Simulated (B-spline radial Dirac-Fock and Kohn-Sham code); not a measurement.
## X-ray scattering factor of Po⁷⁴⁺

System: polonium as Po⁷⁴⁺ in the configuration [He] 2s2 2p6.

Level of theory: configuration-average Dirac-Fock orbitals; an atomic code on a B-spline grid. f₀ is the Fourier transform of the spherical electron density, S the Waller-Hartree incoherent function, and s = sin θ/λ.

```
s (Å⁻¹)      f₀      S
      0  10.000  0.000
   0.05   9.999  0.001
    0.1   9.997  0.003
   0.15   9.994  0.007
    0.2   9.990  0.012
   0.25   9.984  0.019
    0.3   9.977  0.027
   0.35   9.968  0.037
    0.4   9.959  0.049
   0.45   9.948  0.061
    0.5   9.936  0.076
    0.6   9.907  0.109
    0.7   9.874  0.148
    0.8   9.836  0.192
    0.9   9.793  0.242
      1   9.746  0.297
    1.1   9.694  0.358
    1.2   9.637  0.424
    1.4   9.510  0.570
    1.6   9.367  0.734
    1.8   9.208  0.914
      2   9.036  1.109
    2.5   8.550  1.647
      3   8.005  2.235
    3.5   7.424  2.846
      4   6.827  3.456
      5   5.658  4.601
      6   4.609  5.582
```

f₀ starts at the number of electrons, 10, and has fallen to half at s ≈ 5.63 Å⁻¹. The sum of ⟨r²⟩ over the electrons is 0.03510 bohr².

Values without a named source are computed, but for edge energies of neutral atoms, which are taken from tables.
